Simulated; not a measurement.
Mn(dme)(tfac)2 (C₁₄H₁₈F₆MnO₆) was relaxed with PBE-D4 (def2-SVP) in these states: neutral doublet, neutral sextet. The geometries follow in no particular order.

Single mean-field runs in def2-SVP are fitted with def2-universal-jkfit.

A:

```csv
atom,x (Å),y (Å),z (Å)
Mn1,0.123,-0.476,-0.171
O2,1.127,-2.223,-1.248
C3,0.445,-3.457,-1.468
C4,1.816,-1.693,-2.391
C5,0.844,-0.919,-3.277
O6,0.123,0.022,-2.481
C7,0.363,1.403,-2.772
H8,1.178,-4.274,-1.644
H9,-0.255,-3.399,-2.330
H10,-0.150,-3.656,-0.559
H11,2.584,-1.009,-1.980
H12,2.312,-2.512,-2.958
H13,1.403,-0.413,-4.094
H14,0.104,-1.601,-3.752
H15,0.093,1.630,-3.826
H16,1.420,1.680,-2.574
H17,-0.290,1.978,-2.090
O18,0.393,-0.312,1.912
C19,0.966,0.660,2.495
C20,0.484,1.007,3.885
C21,1.994,1.459,1.902
C22,2.424,1.292,0.582
C23,3.555,2.186,0.044
F24,4.595,1.426,-0.371
F25,4.026,3.069,0.950
F26,3.124,2.897,-1.031
O27,1.991,0.464,-0.290
H28,0.193,0.085,4.424
H29,-0.428,1.633,3.779
H30,1.228,1.578,4.472
H31,2.458,2.250,2.502
O32,-1.533,-1.712,0.086
C33,-2.581,-1.394,0.741
C34,-3.423,-2.541,1.256
C35,-2.986,-0.060,1.029
C36,-2.273,1.083,0.630
C37,-2.772,2.461,1.108
F38,-1.934,2.938,2.067
F39,-4.016,2.430,1.638
F40,-2.776,3.349,0.095
O41,-1.205,1.147,-0.057
H42,-2.845,-3.091,2.029
H43,-3.614,-3.258,0.432
H44,-4.383,-2.214,1.695
H45,-3.903,0.088,1.612
```

B:

```xyz
45

Mn    0.117   -0.040   -0.071
O     1.589   -1.509   -0.213
C     1.347   -2.667   -1.017
C     2.828   -0.816   -0.449
C     2.602    0.279   -1.485
O     1.537    1.141   -1.053
C     1.925    2.369   -0.414
H     2.134   -3.426   -0.819
H     1.306   -2.418   -2.097
H     0.358   -3.049   -0.708
H     3.120   -0.386    0.529
H     3.611   -1.532   -0.782
H     3.529    0.866   -1.656
H     2.276   -0.156   -2.452
H     2.566    2.954   -1.106
H     2.441    2.179    0.549
H     0.985    2.912   -0.211
O    -1.091   -1.225    0.728
C    -1.261   -1.371    2.006
C    -2.402   -2.279    2.391
C    -0.445   -0.777    2.995
C     0.642    0.055    2.694
C     1.611    0.505    3.776
F     2.834   -0.070    3.584
F     1.202    0.178    5.021
F     1.806    1.844    3.740
O     0.989    0.466    1.520
H    -2.343   -3.228    1.819
H    -3.368   -1.804    2.120
H    -2.412   -2.504    3.474
H    -0.636   -1.018    4.048
O    -0.513   -0.600   -1.764
C    -1.522   -0.098   -2.400
C    -1.854   -0.753   -3.718
C    -2.262    1.013   -1.936
C    -1.947    1.710   -0.762
C    -2.686    2.992   -0.401
F    -3.278    2.899    0.811
F    -3.645    3.312   -1.301
F    -1.819    4.038   -0.342
O    -1.010    1.434    0.088
H    -2.043   -1.836   -3.567
H    -0.992   -0.674   -4.415
H    -2.740   -0.300   -4.200
H    -3.089    1.390   -2.551
```

Task: Judge from the bond lengths which geometry belongs to which state (an estimate).

Result: A is the neutral sextet (Mn1–O6 2.363 Å, Mn1–O41 2.100 Å, Mn1–O18 2.106 Å); B is the neutral doublet (Mn1–O6 2.092 Å, Mn1–O41 1.862 Å, Mn1–O18 1.872 Å).

At PBE-D4/def2-SVP the charge 0 doublet is spin-contaminated (final ⟨S²⟩ up to 0.89, 0.75 for a pure state). At PBE0-D4/def2-TZVP a sextet lies 1.91 eV below the neutral doublet.

Timing: two timed runs behind this (PBE-D4/def2-SVP relaxation; inputs of 45 atoms) took 2 min of wall time each, on one NVIDIA H100 GPU, with 2 threads of AMD EPYC 7R13. Launch command: `dft run in.yaml --threads 2 --pin off --events-out ev --progress --plain --max-ram 31744MiB --backend cuda --devices 0, --max-vram 18GiB`. The hosts and some GPUs were shared, and the program was a development build.
